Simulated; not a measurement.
`[CH3][SnH2][SiH2][InH][Cl]` + HI → `[Cl][InH][I]` + `[CH3][SnH2][SiH3]` at 400 K and 1 bar (cleavage of the In–Si bond).

Program: an electronic-structure code. Geometries: PBE0-D4/def2-TZVP. ΔE: electronic, gas phase. CCSD(T)/CBS is the MP2 limit (def2-TZVPP, def2-QZVPP) plus CCSD(T) − MP2 in def2-TZVPP, frozen cores. Elements past krypton have def2 core potentials. For I, In, Sn outer-core shells are correlated without core-valence functions, which leaves a few kJ/mol of doubt a bond. One conformer a species, not always the lowest.

| species | CCSD(T)/CBS energy (Eh) | H − E (kJ/mol) | S (J/(mol·K)) |
| --- | --- | --- | --- |
| `[CH3][SnH2][SiH2][InH][Cl]` | -1195.61323 | 245.2 | 529.5 |
| HI | -298.03592 | 25.7 | 215.0 |
| `[Cl][InH][I]` | -947.72945 | 43.1 | 358.7 |
| `[CH3][SnH2][SiH3]` | -545.95552 | 229.2 | 397.7 |

H − E and S are ideal-gas, rigid-rotor, harmonic terms from PBE0-D4/def2-TZVP, for one conformer and one mirror image of each species. 1 Eh = 2625.50 kJ/mol, R = 8.31446 J/(mol·K).

Problem. By hand: ΔE, ΔH, ΔS and ΔG.

Solution. ΔE = (-947.72945) + (-545.95552) − (-1195.61323) − (-298.03592) = -0.03582 Eh = -94.0 kJ/mol. Δ(H − E) = 43.1 + 229.2 − 245.2 − 25.7 = 1.4, so ΔH = -92.6 kJ/mol. ΔS = 358.7 + 397.7 − 529.5 − 215.0 = 11.9 J/(mol·K). ΔG = -92.6 − 400 × (11.9)/1000 = -97.4 kJ/mol.

Problem. By hand: the equilibrium constant, and the temperature at which ΔG would vanish if ΔH and ΔS stayed fixed.

Solution. log₁₀ K = −ΔG/(RT ln 10) = 12.7. ΔH and −TΔS have one sign here, so there is no such temperature.

The number of gas molecules stays the same, so ΔS is small and ΔH decides. A doubt of 5 kJ/mol in ΔE shifts log₁₀ K by 0.7 here. Other conformers and mirror images would add mixing entropy, several J/(mol·K) or more a flexible species. Modes under 60 cm⁻¹, often nearly free rotors, make the harmonic entropy too high. These are equilibria of isolated gas molecules and say nothing of rates. Largest T1 diagnostic: 0.013 (customary marks: 0.02 for closed shells, 0.045 for open ones).

ΔS is within the doubt of such terms, so its sign, and with it that verdict, could turn.

Wall-clock times of runs on species here (2 to 13 atoms): PBE0-D4/def2-TZVPP single point (4 runs), 0.35 to 2.7 s each on 2 to 4 threads, plus one NVIDIA H100 GPU for one of the runs; PBE0-D4/def2-TZVP vibrational analysis (4 runs), 3.6 s to 2.5 min each on 2 to 4 threads, plus one NVIDIA H100 GPU for one of the runs. The processor was AMD EPYC 7R13 (where recorded). Some hosts and some GPUs were shared, so the times are rough. The program was a development build.
